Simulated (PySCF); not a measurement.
Unrelated species, one level of theory. The calculation used TDDFT wB97X-D/def2-SVPD, vertical, gas phase, core orbitals frozen in the response in PySCF. Geometries: GFN2-xTB; one conformer of each isolated species. Triplets are in the Tamm–Dancoff approximation. 'Strongest' means the level of largest summed f among the lowest 8 singlets; it needn't be the same kind of state in each.

Question: Rank by computed LUMO energy, lowest first.
A. `N#C/C=C\C=C=CCO`
B. `P(CCC)C(C)=C`
C. `C[C@@H]1CC[C@@H](C)P1`
D. `CCP1CCCC1`
E. `c1oc(C#N)c(p1)C(=O)C`
F. `C=Nc1ccccc1O`

Answer: E (-1.06 eV), A (-0.61 eV), F (0.08 eV), B (1.91 eV), C (2.23 eV), D (2.38 eV).

```csv
SMILES,LUMO (eV),T1 (eV),gap (eV),f (strongest),α (au),S1 mainly
CC(=O)c1pcoc1C#N,-1.06,3.19,8.50,0.31,103.1,H-1→L (83%)
N#C/C=C\C=C=CCO,-0.61,2.78,8.40,0.15,94.6,H-1→L (61%)
C=Nc1ccccc1O,0.08,3.15,8.24,0.22,96.6,H→L (81%)
C=C(C)PCCC,1.91,4.30,10.27,0.21,100.5,H→L (91%)
C[C@@H]1CC[C@@H](C)P1,2.23,5.40,10.83,0.13,94.6,H→L (51%)
CCP1CCCC1,2.38,5.39,10.56,0.12,94.4,H→L+1 (67%)
```

H and L stand for HOMO and LUMO.

Cost: 6 timed runs behind this (TDDFT wB97X-D/def2-SVPD; inputs of 14 to 20 atoms) took 53 s to 2.7 min of wall time each (median 75 s), on one thread of various Arm Neoverse and Intel Xeon processors (where recorded). Some hosts were shared with other jobs, which can slow a run.
